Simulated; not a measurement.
Consider the formal exchange of groups at the Se–C bond: `O=C[Se][GeH3]` + `C[C](=N)[GeH3]` → `[GeH3][Se][GeH3]` + `CC(=N)C=O`.

Isolated molecules relaxed with PBE0-D4/def2-TZVP; ΔE leaves out vibrations. CCSD(T)/CBS adds triple-zeta CCSD(T) − MP2 to the extrapolated MP2 energy (def2 sets, frozen cores). DFT in def2-TZVPP. B3LYP here is the variant with VWN-RPA as its local correlation; programs differ in this. For Ge, Se outer-core shells are correlated without core-valence functions, which leaves a few kJ/mol of doubt a bond. Scalar relativity is left out up to krypton. Each species was taken in one conformer, which may not be the lowest.

| level | ΔE (kcal/mol) | difference from CCSD(T)/CBS |
| --- | --- | --- |
| PBE-D4 | -13.4 | 3.7 |
| B3LYP-D4 | -15.7 | 1.4 |
| ωB97X-V | -18.2 | -1.1 |
| ωB97M-V | -17.9 | -0.8 |
| B2PLYP | -16.4 | 0.7 |
| r2SCAN | -15.1 | 2.0 |
| B3LYP | -16.0 | 1.1 |
| MP2/def2-TZVPP | -17.1 | 0.0 |
| SCS-MP2/def2-TZVPP | -17.7 | -0.6 |
| CCSD/def2-TZVPP | -18.4 | -1.3 |
| HF/def2-QZVPP | -23.5 | -6.4 |
| MP2/def2-QZVPP | -17.1 | 0.0 |
| SCS-MP2/def2-QZVPP | -17.7 | -0.6 |
| HF/CBS(def2) | -23.5 | -6.4 |
| MP2/CBS(def2) | -17.1 | 0.0 |
| CCSD/CBS(def2) | -18.4 | -1.3 |
| CCSD(T)/CBS | -17.1 | 0 |

Largest T1 diagnostic among the species: 0.014.

In def2-TZVPP, CCSD(T) changes the Hartree–Fock value by +6.5 kcal/mol (the triples alone add +1.3 kcal/mol) and MP2 changes it by +6.5 kcal/mol. From PBE to PBE0 (25 % exact exchange), in def2-TZVPP and without D4, ΔE moves by −3.7 kcal/mol.

CCSD(T)/CBS has its own doubt, a few kJ/mol and more with outer-core shells, so smaller differences from it don't rank the levels.

Wall-clock times of runs on species here (8 to 11 atoms): PBE-D4/def2-TZVPP single point (4 runs), 2.2 to 2.8 s each; wB97X-V/def2-TZVPP single point (4 runs), 7 to 8.5 s each; MP2/def2-QZVPP single point (4 runs), 23 to 36 s each; CCSD(T)/def2-TZVPP single point (4 runs), 2.3 to 3.1 min each. They ran on 2 to 4 threads of various Arm Neoverse and Intel Xeon processors. The hosts were shared, so the times are rough. The program was a development build.
